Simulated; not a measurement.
Reactions of C2H10AlNSi, SMILES `C[SiH2][N](C)[AlH2]`.

Gas-phase electronic energies from the program, PBE0-D4/def2-TZVP geometries. CCSD(T)/CBS is the MP2 limit (def2-TZVPP, def2-QZVPP) plus CCSD(T) − MP2 in def2-TZVPP, frozen cores. Elements past krypton have def2 core potentials. For Ga, Te outer-core shells are correlated without core-valence functions, which leaves a few kJ/mol of doubt a bond. Scalar relativity is left out up to krypton. One conformer a species, not always the lowest.

| reaction | CCSD/CBS(def2) (kJ/mol) |
| --- | --- |
| `C[SiH2][N](C)[AlH2]` + `[SH][GaH2]` → `C[SiH2][S][GaH2]` + `C[NH][AlH2]` | -12 |
| `C[SiH2][N](C)[AlH2]` + `S[SiH2]Cl` → `C[SiH2]S[SiH2]Cl` + `C[NH][AlH2]` | -12 |
| `C[SiH2][N](C)[AlH2]` + dimethylamine → `C[SiH2]N(C)C` + `C[NH][AlH2]` | 6 |
| `C[SiH2][N](C)[AlH2]` + `N[Si](N)(F)F` → `CN[Si](N)(F)F` + `C[SiH2][NH][AlH2]` | -7 |
| `C[SiH2][N](C)[AlH2]` + `C=C(O)F` → `C=C(F)O[SiH2]C` + `C[NH][AlH2]` | -43 |
| `C[SiH2][N](C)[AlH2]` + H₂Te → `C[SiH2][TeH]` + `C[NH][AlH2]` | -12 |
| `C[SiH2][N](C)[AlH2]` + `CCSS` → `CCSSC` + `C[SiH2][NH][AlH2]` | -49 |
| `C[SiH2][N](C)[AlH2]` + `CBN` → `CBN[SiH2]C` + `C[NH][AlH2]` | 9 |

Task: Give the CCSD(T)/CBS values in the same order. (Estimate.)

Result: the program gave: -13, -12, 6, -5, -40, -11, -49, 10 kJ/mol.

Largest T1 diagnostic: 0.013, for `[SH][GaH2]`.

Wall times of runs on species here: PBE0-D4/def2-TZVP vibrational analysis (14 runs), 1.5 s to 6.4 min each. They ran on 2 to 4 threads of various AMD EPYC, Arm Neoverse and Intel Xeon processors (where recorded), plus one NVIDIA H100 GPU for 2 of the runs. Some shared hosts and GPUs; development build.
